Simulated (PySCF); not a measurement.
C₃H₄, charge +1, doublet, geometry from GFN2-xTB (a state made from the parent by changing its charge; the spin is typed, not shown lowest); CASSCF(5,6)/cc-pVDZ (PySCF).

A correct input:

Here is a job for PySCF.
```python
from pyscf import gto, scf, mcscf
import numpy

mol = gto.Mole()
mol.atom = '''
    C     1.29842044   -0.00631559   -0.00332934
    C    -0.00000000    0.00000000   -0.00000000
    C    -1.29842044    0.00631559    0.00332934
    H     1.88629366   -0.59858349   -0.70202293
    H     1.89560260    0.58018813    0.69232558
    H    -1.89251512    0.16155486   -0.89528136
    H    -1.88938114   -0.14315950    0.90497871
'''
mol.basis = 'cc-pvdz'
mol.charge = 1
mol.spin = 1
mol.verbose = 3
mol.build()

mf = scf.ROHF(mol)
mf.kernel()
mc = mcscf.CASSCF(mf, 6, 5)
mc.fix_spin_(ss=0.75)
mc.kernel()
occ = numpy.linalg.eigvalsh(mc.fcisolver.make_rdm1(mc.ci, mc.ncas, mc.nelecas))[::-1]
ss = mc.fcisolver.spin_square(mc.ci, mc.ncas, mc.nelecas)[0]
print('natural occupations', occ.round(4), ' <S^2>', round(ss, 4))
```

It converges to -115.61535 Eh.

Edit:
```diff
 mf.kernel()
-mc = mcscf.CASSCF(mf, 6, 5)
+mc = mcscf.CASSCF(mf, 63, 5)
 mc.fix_spin_(ss=0.75)
```

Task: What happens when this is run?

Result: The active space reaches past the basis. The run stops with an error: `AssertionError`.

Edit:
```diff
 mf.kernel()
-mc = mcscf.CASSCF(mf, 6, 5)
+mc = mcscf.CASSCF(mf, 6, 6)
 mc.fix_spin_(ss=0.75)
```

Task: Predict the outcome of the edited job.

Result: The active electrons leave an odd number for the core. The run stops with an error: `AssertionError`.

Edit:
```diff
 mc.fix_spin_(ss=0.75)
+mc.max_cycle_macro = 1
 mc.kernel()
```

Task: What does the program do after this edit?

Result: max_cycle_macro is too small. The run doesn't converge: `natural occupations [1.9955e+00 1.9142e+00 9.9540e-01 5.3400e-02 4.1200e-02 2.0000e-04]  <S^2> 0.75`.
